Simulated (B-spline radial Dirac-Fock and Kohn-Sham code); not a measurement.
# X-ray scattering factor of Po⁶⁷⁺

System: Po⁶⁷⁺ in the configuration [Ne] 3s2 3p5.

Input file task.json (cfg lists n, l and occupation; rrms is the nuclear radius in fm):

```json
{"items": [{
  "Z": 84,
  "q": 67,
  "cfg": [[1, 0, 2], [2, 0, 2], [2, 1, 6], [3, 0, 2], [3, 1, 5]],
  "A": 209,
  "rrms": 5.5628,
  "do": ["scatter"],
  "s": [0.0, 0.05, 0.06, 0.07, 0.09, 0.11, 0.13, 0.16, 0.2, 0.24, 0.29, 0.36, 0.44, 0.54, 0.66, 0.81, 0.99, 1.22, 1.49, 1.83, 2.24, 2.74, 3.36],
  "pz": [0, 0.1, 0.2, 0.3, 0.4, 0.5, 0.6, 0.8, 1.0, 1.2, 1.4, 1.6, 1.8, 2.0, 2.5, 3.0, 4.0, 5.0, 7.0, 10.0, 15.0, 20.0, 30.0, 40.0, 60.0, 100.0],
  "hv_scatter": [1000, 5000, 10000, 20000, 30000, 50000, 100000, 200000]
}]}
```

Run with: `python xray_run.py task.json out`

Method: Dirac-Fock orbitals of the configuration average with a finite nucleus. Computed with a radial finite-basis atomic code. f₀ is the Fourier transform of the spherical electron density, S the Waller-Hartree incoherent function, and s = sin θ/λ.

```csv
s (Å⁻¹),f₀,S
0,17.000,0.000
0.05,16.996,0.005
0.06,16.994,0.007
0.07,16.992,0.010
0.09,16.986,0.016
0.11,16.979,0.024
0.13,16.971,0.034
0.16,16.956,0.051
0.2,16.931,0.079
0.24,16.901,0.114
0.29,16.856,0.166
0.36,16.778,0.254
0.44,16.670,0.376
0.54,16.508,0.559
0.66,16.273,0.820
0.81,15.925,1.201
0.99,15.436,1.722
1.22,14.719,2.459
1.49,13.787,3.375
1.83,12.549,4.524
2.24,11.081,5.809
2.74,9.485,7.158
3.36,7.936,8.503
```

f₀ starts at the number of electrons, 17, and has fallen to half at s ≈ 3.13 Å⁻¹. The sum of ⟨r²⟩ over the electrons is 0.2347 bohr².
